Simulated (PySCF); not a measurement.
**A survey of ¹⁷O NMR shifts**

[PySCF 2.14: coordinates at the GFN2-xTB level; shieldings: GIAO PBE0/pcSseg-1; single conformer; gas phase; relativity neglected; equivalent nuclei averaged]

Shieldings were converted by a linear fit to measured shifts: ¹⁷O: δ = 266.70 − 0.911σ (rms 10.7 ppm, 155 shifts, 12.2 ppm with the 3 outliers that the fit left out vs liquid water, solution or neat liquid). Occasional misses reach two or three times the rms, and more in compound classes unlike the fitted ones.

Question: Give the ¹⁷O shifts of `C[C@@H]1C[SiH2][C@@H](OC(F)F)C1`, `N[SiH2]Oc1ccccc1`, `C[C@@H]1CCO[SiH2]1`, `O=Cc1ncnnc1O[SiH3]`.

Answer: 
```tsv
compound	environment	δ (ppm)
C[C@@H]1C[SiH2][C@@H](OC(F)F)C1	ether oxygen	65.6
N[SiH2]Oc1ccccc1	oxygen bonded to C, Si	65.9
C[C@@H]1CCO[SiH2]1	oxygen bonded to C, Si, in a 5-membered ring	-8.8
[O:1]=[CH:2][c:3]1[n:4][cH:5][n:6][n:7][c:8]1[O:9][SiH3:10]	O1: aldehyde oxygen	659.4
[O:1]=[CH:2][c:3]1[n:4][cH:5][n:6][n:7][c:8]1[O:9][SiH3:10]	O9: oxygen bonded to C, Si	78.3
```

Question: Order these by ¹⁷O shift, lowest first.
A. CC(C)(CC(F)(F)F)C(=O)F
B. CC(C(N)=O)C(N)=O
C. FC[C@@H]1C[C@@H](F)OCC[SiH2]1
D. O[C@@H]1C[C@@H](CF)[SiH2][C@@H]1CF
E. COCCCC(F)(F)F

Answer: E (-19.7 ppm, ether oxygen), D (22.3 ppm, alcohol oxygen), C (61.9 ppm, ether oxygen), B (328.4 ppm, amide-type carbonyl oxygen), A (365.5 ppm, carbonyl oxygen).

In solution the two oxygens of a carboxylic acid give one averaged line by proton exchange, and hydrogen bonding shields acid and N–H amide carbonyl oxygens by tens of ppm; neither is in these numbers.

Run times: 9 timed runs behind this (PBE0/pcSseg-1 NMR shielding; inputs of 15 to 22 atoms) needed 12 s to 2.8 min of wall time each (median 87 s), on one thread of various AMD EPYC, Arm Neoverse and Intel Xeon processors (where recorded). Some hosts were shared, so the times are rough.
